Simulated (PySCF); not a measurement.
Al(H)2(F)(HOMe) (CH₆AlFO), SMILES OC.[AlH2][F] (of its parts, which are bonded in the computed structure), neutral, multiplicity 1.

Coordinates come from a B3LYP-D3(BJ)/def2-SVP optimisation.

Computed with TDDFT-LC-ωPBE/def2-SVPD (PySCF).

Vertical excitations. Isolated molecule, no solvent.

```
state  energy (eV)  λ (nm)      f                                                                 main pairs
-----  -----------  ------  -----  -------------------------------------------------------------------------
S1            7.17     173  0.022        HOMO→LUMO 40 %, HOMO→LUMO+1 31 %, HOMO→LUMO+3 11 %, HOMO→LUMO+4 8 %
S2            7.77     160  0.048                          HOMO→LUMO+3 44 %, HOMO→LUMO 24 %, HOMO→LUMO+4 9 %
S3            8.41     147  0.028        HOMO→LUMO+1 39 %, HOMO→LUMO 19 %, HOMO→LUMO+2 16 %, HOMO→LUMO+3 7 %
S4            8.75     142  0.063                         HOMO−2→LUMO 46 %, HOMO−1→LUMO 9 %, HOMO−4→LUMO 9 %
S5            8.97     138  0.244      HOMO→LUMO+4 19 %, HOMO−2→LUMO 14 %, HOMO−1→LUMO 13 %, HOMO→LUMO+3 9 %
S6            9.23     134  0.291      HOMO→LUMO+4 26 %, HOMO−1→LUMO+1 22 %, HOMO−1→LUMO 16 %, HOMO→LUMO 7 %
S7            9.65     129  0.296  HOMO−1→LUMO+3 30 %, HOMO→LUMO+7 11 %, HOMO−1→LUMO 10 %, HOMO−1→LUMO+1 8 %
S8            9.75     127  0.081     HOMO→LUMO+2 36 %, HOMO−1→LUMO 13 %, HOMO→LUMO+6 11 %, HOMO→LUMO+3 10 %
S9            9.94     125  0.251    HOMO→LUMO+6 27 %, HOMO−1→LUMO+1 16 %, HOMO−1→LUMO 14 %, HOMO→LUMO+8 8 %
S10          10.13     122  0.061     HOMO→LUMO+5 22 %, HOMO→LUMO+2 15 %, HOMO→LUMO+6 13 %, HOMO→LUMO+7 12 %
T1            6.53     190      0       HOMO→LUMO+1 31 %, HOMO→LUMO 25 %, HOMO→LUMO+4 14 %, HOMO→LUMO+3 13 %
T2            7.16     173      0        HOMO→LUMO+3 38 %, HOMO→LUMO+4 20 %, HOMO→LUMO 10 %, HOMO→LUMO+2 7 %
T3            7.73     160      0     HOMO−1→LUMO 20 %, HOMO−1→LUMO+1 18 %, HOMO−1→LUMO+4 8 %, HOMO→LUMO 7 %
T4            8.01     155      0         HOMO→LUMO+1 37 %, HOMO→LUMO 13 %, HOMO→LUMO+2 8 %, HOMO→LUMO+3 7 %
```
Triplets are in the Tamm–Dancoff approximation, which puts them higher than full response would, so one can lie above its singlet here.
